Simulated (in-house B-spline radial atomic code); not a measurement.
Ts²⁺. Computed with a B-spline radial atomic code. Model: all-electron spherical atom, spin shells full or empty, radial basis limit, no spin-orbit coupling, Breit or QED, empty-state partial waves extrapolated as (l+1/2)^-4, RPA, G0W0 and static COHSEX of the highest shell as one setting changes (uncorrelated shells keep exact exchange).

Configuration taken from the isoelectronic series.

Without the two-electron picture change, core correlation of heavy ions comes too large.

Given: element Ts; charge 2; filled core Rn; hamiltonian one-electron scalar X2C; mean-field start Hartree-Fock; highest l of empty states 9; nuclear rms radius 6.1289 fm; highest mean-field shell 7p up.

Shell: 5f 7 7, 6d 5 5, 7s 1 1, 7p 3 0 (electrons up and down).

```
lowest nl shells left uncorrelated  RPA correlation energy (hartree)  G0W0 level (eV)  G0W0 minus most complete (meV)  COHSEX level (eV)  linearised minus solved G0W0 (meV)
                                 0                           -10.831          -27.425                               0            -28.671                                -0.2
                                 1                           -10.306          -27.425                             0.1            -28.671                                -0.2
                                 2                           -10.034          -27.425                             0.1            -28.671                                -0.2
                                 3                           -9.3085          -27.425                             0.2             -28.67                                -0.2
                                 4                           -9.0954          -27.425                             0.1            -28.671                                -0.2
                                 5                                 ?                ?                               ?                  ?                                   ?
                                 6                             -7.29          -27.424                             0.5            -28.669                                -0.2
                                 7                           -7.1004          -27.425                            -0.4            -28.671                                -0.2
                                 8                           -6.5175          -27.429                            -4.5            -28.681                                -0.2
                                 9                           -5.4711          -27.424                             0.4            -28.673                                -0.2
                                10                           -3.9296           -27.41                            14.5            -28.648                                -0.2
                                11                            -3.785          -27.412                            13.3            -28.653                                -0.2
                                12                           -3.3085          -27.421                             3.9            -28.674                                -0.2
                                13                           -2.4567          -27.406                            18.9            -28.647                                -0.2
                                14                           -2.2836           -27.43                              -5            -28.688                                -0.2
                                15                          -0.95989          -27.322                           102.8             -28.49                                -0.1
                                16                          -0.64624          -27.304                           120.7             -28.46                                -0.1
                                17                                 ?                ?                               ?                  ?                                   ?
                                18                         -0.038289          -27.048                           377.2            -27.775                                   0
```

Problem. What follows for lowest nl shells left uncorrelated = 5?

Solution. RPA correlation energy -8.4283 hartree; G0W0 level -27.426 eV; G0W0 minus most complete -1 meV; COHSEX level -28.673 eV; linearised minus solved G0W0 -0.2 meV.

Problem. What follows for lowest nl shells left uncorrelated = 17?

Solution. RPA correlation energy -0.090044 hartree; G0W0 level -27.091 eV; G0W0 minus most complete 333.5 meV; COHSEX level -27.948 eV; linearised minus solved G0W0 -0.1 meV.

Run times: 19 timed runs behind this needed 1.7 to 18 s of wall time each (median 7.6 s), on one thread of Arm Neoverse V1. The hosts were shared with other jobs.
